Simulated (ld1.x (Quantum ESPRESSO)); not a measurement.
# Building the TM potential for lutetium (Lu) (BP86, fully relativistic).

ld1.x (Quantum ESPRESSO) 7.5 was run on this input:

```
&input
   title='Lu', zed=71., rel=2, dft='BP', iswitch=3,
   config='[Xe] 4f14 5d1 6s2 6p0', rel_dist='average',
   nld=7, rlderiv=3.50, eminld=-6.0, emaxld=5.0, deld=0.02
 /
 &inputp
   pseudotype=2, tm=.true., lloc=1,
   nlcc=.true., new_core_ps=.true.,
   file_pseudopw='Lu.UPF', file_wfcaegen='ae.wfc', file_wfcncgen='nc.wfc', file_beta='beta', file_chi='chi'
 /
4
5S  1  0   2.00   0.00  1.35  1.35  0.0
5D  3  2   1.00   0.00  3.20  3.20  0.0
4F  4  3  14.00   0.00  0.70  0.70  0.0
5P  2  1   6.00   0.00  1.70  1.70  0.0
 &test
   configts(1)='4f14 5s2 5p6 5d1 6s2 6p0'
 /
```

Command:

```bash
ld1.x < Lu.in > Lu.out
```

Resulting log (shortened: banner, matrices, multipoles, cross overlaps and the repeated all-electron block are left out):

```
[... start of the log left out ...]

     ------------------- End of pseudopotential generation -------------------

 state nlj           4           3   2.5000000000000000       not converged
 state nlj           4           3   3.5000000000000000       not converged
 state nlj           4           3   2.5000000000000000       not converged
 state nlj           4           3   3.5000000000000000       not converged
 state nlj           5           2   1.5000000000000000       not converged
 state nlj           5           2   2.5000000000000000       not converged
 state nlj           6           1  0.50000000000000000       not converged
 state nlj           6           1   1.5000000000000000       not converged
 classical turning point too close to mesh           5           2          -3
 classical turning point too close to mesh           6           0          -1
     Computing logarithmic derivative in   3.51166

       Warning: n=4, l=3 expected 0 nodes, found 1
       Setting wfc to zero for this iteration
       (This warning will only be printed once per wavefunction)

       Warning: n=1, l=0 expected 0 nodes, found 2
       Setting wfc to zero for this iteration
       (This warning will only be printed once per wavefunction)

       Warning: n=2, l=1 expected 0 nodes, found 1
       Setting wfc to zero for this iteration
       (This warning will only be printed once per wavefunction)

     [... 2 repeated lines left out ...]
       (This warning will only be printed once per wavefunction)

 %%%%%%%%%%%%%%%%%%%%%%%%%%%%%%%%%%%%%%%%%%%%%%%%%%%%%%%%%%%%%%%%%%%%%%%%%%%%%%
     Error in routine run_pseudo (1):
     Errors in PS-KS equation
 %%%%%%%%%%%%%%%%%%%%%%%%%%%%%%%%%%%%%%%%%%%%%%%%%%%%%%%%%%%%%%%%%%%%%%%%%%%%%%

     stopping ...
```

The run stopped because the pseudo-atom solver did not find the valence states with the expected number of nodes, which is the usual sign of a ghost state.

The run took about 2 s on one core of a shared server CPU.
